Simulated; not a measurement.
## Strength of the B–Si bond: B(CH3)(SiH3)2 → B(CH3)(SiH3) + SiH3

Species: B(CH3)(SiH3)2, singlet; B(CH3)(SiH3), doublet; SiH3 (silyl radical) `[SiH3]`, doublet. 

Shapes, held fixed at every level: PBE0-D4/def2-TZVP. Programs: an electronic-structure code. The zero-point and thermal change to 298 K, harmonic and unscaled (PBE0-D4/def2-TZVP), is -10.9 kJ/mol.

Problem. Estimate ΔH(298 K) of this reaction.

Solution. The highest level, CCSD(T)/CBS estimate, gives ΔH(298 K) = +343.7 kJ/mol; the levels span +314.2 to +373.3. The column of differences is taken from that level and isn't an error. No measured value is set beside it here. Open shells run unrestricted unless RO is named. The CBS estimate extrapolates MP2 from def2-TZVPP and def2-QZVPP and adds CCSD(T) − MP2 in the triple-zeta set, cores frozen. Core time is wall time times threads, on shared x86 and Arm servers, and rough.

| level | kind | ΔH(298 K) (kJ/mol) | less CCSD(T)/CBS estimate | core time (sum over the molecules) |
| --- | --- | --- | --- | --- |
| SPW92/def2-TZVPP | LDA | +373.3 | +29.6 | 7.8 s |
| PBE-D4/def2-TZVPP | GGA | +330.7 | -13.0 | 15 s |
| r2SCAN-D4/def2-TZVPP | meta-GGA | +314.2 | -29.5 | 26 s |
| r2SCAN0-D4/def2-TZVPP | global hybrid | +314.2 | -29.5 | 30 s |
| wB97X-V/def2-TZVPP | range-separated hybrid | +346.7 | +3.0 | 64 s |
| MP2/def2-TZVPP | perturbation theory | +337.9 | -5.8 | – |
| CCSD(T)/def2-TZVPP | coupled cluster or CI | +333.9 | -9.8 | 5.4 min |
| CCSD(T)/CBS estimate | coupled cluster or CI | +343.7 | 0.0 | 8 min |

Timing: 21 of the runs behind this (inputs of 4 to 13 atoms) took 0.35 to 90 s of wall time each (median 2.8 s), on 2 to 4 threads of AMD EPYC 7R13 (where recorded), plus one NVIDIA H100 GPU for 6 of the runs. Some hosts and some GPUs were shared, and the program was a development build.
